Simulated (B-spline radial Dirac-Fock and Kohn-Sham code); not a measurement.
# Compton profile of At³⁹⁺

System: the At³⁹⁺ ion in the configuration [Kr] 4d10.

Method: the impulse approximation on relativistic Hartree-Fock (Dirac-Fock) wave functions, averaged over the configuration. Computed with an atomic code on a B-spline grid. pz is in atomic units of momentum; subshell profiles are per electron, for a selection of subshells; open shells are spread over both j values by their weights.

```tsv
pz	J total	J 1s1/2	J 2p1/2	J 4p3/2	J 4d5/2
0	2.109	0.00838	0.0145	0.0796	0.0595
0.5	2.104	0.00838	0.0145	0.0796	0.0595
0.6	2.101	0.00838	0.0145	0.0796	0.0595
0.8	2.095	0.00838	0.0145	0.0795	0.0595
1	2.087	0.00837	0.0145	0.0794	0.0595
1.2	2.078	0.00837	0.0145	0.0792	0.0595
1.4	2.066	0.00837	0.0145	0.0790	0.0595
1.6	2.053	0.00837	0.0145	0.0786	0.0595
1.8	2.038	0.00837	0.0145	0.0781	0.0595
2	2.021	0.00837	0.0145	0.0773	0.0594
2.5	1.970	0.00836	0.0145	0.0746	0.0592
3	1.907	0.00835	0.0145	0.0705	0.0587
4	1.748	0.00833	0.0145	0.0581	0.0563
5	1.555	0.00831	0.0145	0.0427	0.0510
7	1.151	0.00824	0.0144	0.0173	0.0335
10	0.7285	0.00810	0.0142	0.00722	0.0106
15	0.4221	0.00778	0.0132	0.00509	0.00309
20	0.2608	0.00735	0.0116	0.00142	0.00273
30	0.1067	0.00631	0.00756	0.000489	0.000819
40	0.05037	0.00518	0.00425	0.000356	0.000182
60	0.01622	0.00320	0.00120	8.29e-05	1.18e-05
100	0.003602	0.00111	0.000135	5.09e-06	< 1e-6
```

J(0) = 2.109. The 4d5/2 subshell gives the largest part, 17 %.

Mean momentum ⟨p⟩ by subshell (a.u.): 1s1/2 96.3, 2s1/2 34.3, 2p1/2 44.8, 2p3/2 37.7, 3s1/2 17.4, 3p1/2 20.6, 3p3/2 18.5, 3d3/2 22.2, 3d5/2 21.6, 4s1/2 10.1, 4p1/2 11.3, 4p3/2 10.5, 4d3/2 11.9, 4d5/2 11.6.
